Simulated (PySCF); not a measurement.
Isomers of C8H8O, one conformer each; single-point electronic energies without zero-point terms and without any empirical dispersion term.

Level: PBE0/def2-SVPD in PySCF, non-relativistic, each on one gas-phase PBE0-D3(BJ)/def2-SVP geometry that isn't relaxed in the solvent. The solvent is an IEF-PCM continuum (Bondi radii, 1.10 Å for H, scaled by 1.2). Only the electrostatic response of the medium enters.

```
                isomer  relative energy, gas (kJ/mol)  dipole (D)
   `CC1=CC(C=O)=CC=C1`                            0.0        3.93
`C#CC#C[C@H](C)C(C)=O`                          368.3        2.04
```

Q: How do the relative energies look in water (ε = 78.36)?

A: 
```
                isomer  relative energy, solvent (kJ/mol)  E(solvent) − E(gas) (kJ/mol)  dipole in solvent (D)
   `CC1=CC(C=O)=CC=C1`                                0.0                         -25.7                   5.31
`C#CC#C[C@H](C)C(C)=O`                              364.1                         -30.0                   2.77
```

The order is unchanged. Conformers: `[CH3:1][c:2]1[cH:3][cH:4][cH:5][c:6]([CH:7]=[O:8])[cH:9]1` with C5–C6–C7–O8 0°; `[CH:1]#[C:2][C:3]#[C:4][C@H:5]([CH3:6])[C:7]([CH3:8])=[O:9]` with C4–C5–C7–C8 -40°. `C#CC#C[C@H](C)C(C)=O` gains most from the continuum, while `CC1=CC(C=O)=CC=C1` has the largest gas-phase dipole. The gains span 4.3 kJ/mol, the gas-phase energies 368.3 kJ/mol.

Timing: 4 timed runs behind this (TDDFT PBE0/def2-SVPD; inputs of 17 atoms) took 65 s to 4.2 min of wall time each, on one thread (processor not recorded).
